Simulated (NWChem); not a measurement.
```tsv
	SMILES	formula	geometry optimised at
A	[CH3][Cd][NH2]	CH5CdN	PBE0/def2-SVP
B	[OH2]->[AgH]	AgH3O	PBE-D3(BJ)/def2-SVP
C	[Si](F)(C)(Cl)N	CH5ClFNSi	B3LYP/6-31G* (spherical d)
D	S[Te]I	HTeSI	PBE0/def2-SVP
```

Rank by static isotropic polarisability, lowest first, as NWChem gives it at PBE/def2-SVPD; def2 core potentials past Kr. Flexible species stand in one conformer each, which need not be the lowest.

B (50.1 bohr³), A (58.0 bohr³), C (61.3 bohr³), D (107.1 bohr³)
